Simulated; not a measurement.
C₂H₉FInN, SMILES `[CH3][In-]([CH3])([NH3+])[F]`, 14 atoms. Charge 0, multiplicity 1. Correlated methods include outer-core shells of In, which these sets cover unevenly. In takes the def2 core potential. All runs use 4 threads of an Arm Neoverse V2 on a shared host. Correlated methods freeze the cores.

(1) How many basis functions does each run have, and how long does it take? RHF-CCSD(T)/def2-SVP energy; RKS PBE0-D4/def2-TZVP relaxation (37 steps); RKS r2SCANh-D4/def2-TZVPP energy; RKS ωB97M-V/def2-TZVPP energy and forces; RKS ωB97M-V/def2-QZVPP energy; RKS PBE0-D4/def2-TZVP frequencies; RKS revPBE-D4/def2-TZVPP energy; RKS PBE0-D4/def2-SVP energy; RKS ωB97M-V/def2-SVP energy; RHF-MP2/def2-QZVPP energy; RKS r2SCAN-D4/def2-TZVPP energy and forces; RHF-CCSD(T)/def2-TZVPP energy. (Estimate.)

Results:

(1) The calculation gave: Other jobs shared the machine, so times are rough.

```csv
level,job,functions,wall time,peak host memory (GiB)
RKS PBE0-D4/def2-SVP,energy,127,1.4 s,0.51
RKS revPBE-D4/def2-TZVPP,energy,300,2.6 s,0.41
RKS ωB97M-V/def2-SVP,energy,127,6 s,0.51
RKS r2SCANh-D4/def2-TZVPP,energy,300,6.5 s,0.87
RKS r2SCAN-D4/def2-TZVPP,energy and forces,300,6.5 s,0.45
RKS ωB97M-V/def2-TZVPP,energy and forces,300,16 s,1.3
RHF-CCSD(T)/def2-SVP,energy,127,20 s,0.96
RKS ωB97M-V/def2-QZVPP,energy,580,26 s,2.8
RHF-MP2/def2-QZVPP,energy,580,37 s,4.4
RKS PBE0-D4/def2-TZVP,relaxation (37 steps),228,2.7 min,0.69
RKS PBE0-D4/def2-TZVP,frequencies,228,4.5 min,0.7
RHF-CCSD(T)/def2-TZVPP,energy,300,22 min,5
```
